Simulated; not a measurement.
Results of a calculation; reference values are marked as such.
Isoelectronic series with 49 electrons, all held in the configuration [Kr] 4d10 5s2 5p1, which need not be the ground one along the series. Code: a radial shooting solver on a logarithmic mesh with Libxc functionals. Model: scalar-relativistic Kohn-Sham, r2SCAN, spin-unpolarised, spherical densities, finite nucleus; meta-GGA in the generalised Kohn-Sham scheme; Fermi nuclear charge, rms radius of each element as measured or else 0.836 A^(1/3) + 0.57 fm. Total energies (hartree) and mean radii <r> (bohr):

In: E (hartree) -5882.29981; 5p 3.656; 5s 2.635; 4d 1.180; 4p 0.9236
Xe5+: E (hartree) -7442.04431; 5p 1.874; 5s 1.680; 4d 0.8663; 4p 0.7633
Pr10+: E (hartree) -9212.1408; 5p 1.400; 5s 1.298; 4d 0.6994; 4p 0.6479
Gd15+: E (hartree) -11198.5200; 5p 1.138; 5s 1.070; 4d 0.5905; 4p 0.5623
Tm20+: E (hartree) -13408.9628; 5p 0.9637; 5s 0.9125; 4d 0.5125; 4p 0.4963
W25+: E (hartree) -15852.7085; 5p 0.8380; 5s 0.7961; 4d 0.4532; 4p 0.4439
Au30+: E (hartree) -18541.0061; 5p 0.7420; 5s 0.7054; 4d 0.4065; 4p 0.4011
Po35+: E (hartree) -21487.0916; 5p 0.6658; 5s 0.6323; 4d 0.3686; 4p 0.3655
Ac40+: E (hartree) -24707.1229; 5p 0.6036; 5s 0.5717; 4d 0.3372; 4p 0.3354
Pu45+: E (hartree) -28219.9504; 5p 0.5517; 5s 0.5204; 4d 0.3106; 4p 0.3095
Es50+: E (hartree) -32051.6404; 5p 0.5077; 5s 0.4762; 4d 0.2879; 4p 0.2871
Rf55+: E (hartree) -36229.6119; 5p 0.4698; 5s 0.4376; 4d 0.2682; 4p 0.2673
Mt60+: E (hartree) -40792.7135; 5p 0.4368; 5s 0.4032; 4d 0.2509; 4p 0.2498
Fl65+: E (hartree) -45787.8673; 5p 0.4078; 5s 0.3724; 4d 0.2356; 4p 0.2342

Time and hardware: 14 timed runs behind this took 0.1 to 0.11 s of wall time each (median 0.1 s), on one thread (processor not recorded).
